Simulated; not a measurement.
Values are calculated unless marked as measured or tabulated.
Bk16+, configuration [Hg] 5f1.

Code: a radial shooting solver on a logarithmic mesh with Libxc functionals. Model: non-relativistic Kohn-Sham, PBE, spin-polarised, spherical densities, point nucleus; open shells are filled with parallel spins first (spin-orbit coupling, left out, can overturn this in heavy ions); relativity is left out, which matters for an element this heavy.

Energy parts (hartree):
total: -29030.4196
kinetic: 29025.4894
electron-nucleus: -67935.2153
Hartree: 10341.7427
exchange-correlation: -462.4365

Orbitals (lengths in bohr, moments of r in powers of bohr; r(max) is where P^2 peaks; r(90%) holds 90 % of the orbital's charge):
orbital  occ.  eigenvalue (hartree)  r(90%)      <r>   r(max)   <1/r>
1s down     1             -4132.371  0.0277  0.01558  0.01035   96.44
1s up       1             -4132.370  0.0277  0.01558  0.01035   96.44
2s up       1             -734.0033  0.0996  0.06509  0.05591   22.92
2s down     1             -734.0025  0.0996  0.06509  0.05591   22.92
2p up       3             -711.7978  0.0884  0.05485  0.04324   22.97
2p down     3             -711.7974  0.0884  0.05485  0.04324   22.97
3s up       1             -196.7853   0.235   0.1614   0.1506   9.071
3s down     1             -196.7747   0.235   0.1614   0.1506   9.071
3p up       3             -185.8064   0.227   0.1528   0.1409   9.039
3p down     3             -185.7967   0.227   0.1528   0.1409   9.039
3d up       5             -165.2933   0.203   0.1321   0.1096   8.995
3d down     5             -165.2862   0.203   0.1321   0.1096   8.995
4s up       1             -59.35636   0.484   0.3406   0.3259   4.159
4s down     1             -59.35248   0.484   0.3406   0.3259   4.159
4p up       3             -54.18952   0.487   0.3390   0.3221   4.086
4p down     3             -54.18535   0.487   0.3390   0.3221   4.086
4d up       5             -44.53362   0.490   0.3329   0.3086   3.945
4d down     5             -44.52857   0.490   0.3329   0.3086   3.945
4f up       7             -31.10004   0.483   0.3152   0.2587   3.732
4f down     7             -31.09196   0.482   0.3152   0.2587   3.733
5s up       1             -21.38562   0.949   0.6782   0.6548   2.010
5s down     1             -21.35122   0.948   0.6779   0.6545   2.011
5p up       3             -19.26060   0.984   0.6987   0.6699   1.933
5p down     3             -19.22519   0.983   0.6984   0.6696   1.934
5d up       5             -15.45683    1.07   0.7469   0.7040   1.771
5d down     5             -15.41979    1.07   0.7466   0.7036   1.772
5f up       1             -10.74068    1.26   0.8569   0.7785   1.491
5f down     0             -10.70282    1.26   0.8571   0.7780   1.491
6s up       1             -10.29075    1.72    1.251    1.239   1.066
6s down     1             -10.26528    1.73    1.253    1.240   1.064
6p up       0              -9.43065    1.81    1.308    1.295   1.017
6p down     0              -9.40756    1.81    1.310    1.296   1.014
7s up       0              -6.15545    2.74    2.013    2.092  0.6689
7s down     0              -6.14588    2.75    2.015    2.095  0.6680

The highest occupied level is 6s down at -279.33 eV. The configuration is held as typed, so some empty levels lie below it. Spin moment in Bohr magnetons: 1. For comparison, the ionisation energy in NIST's Atomic Spectra Database is 303 eV (theoretical). In exact Kohn-Sham theory the highest level is minus the ionisation energy, but local and semilocal functionals leave it too shallow, through self-interaction and a potential that decays too fast; potentials with the right tail come closer. Virial ratio -V/T = 2.00017. The spin density at the nucleus is -0.3835 e/bohr^3 (1s 0.0060, 2s -0.1172, 3s -0.2651, 4s -0.0256, 5s -0.8948, 6s 0.9132). The electron density at the nucleus is 6.602e+05 e/bohr^3. Summed over all electrons, <r^2> = 19.25 bohr^2, which gives a Langevin (diamagnetic) susceptibility term of -15.2 x 10^-6 cm^3/mol. The density falls to 0.001 e/bohr^3 at r = 2.29 bohr.

Cost: the calculation behind this needed 0.29 s on one thread (processor not recorded).
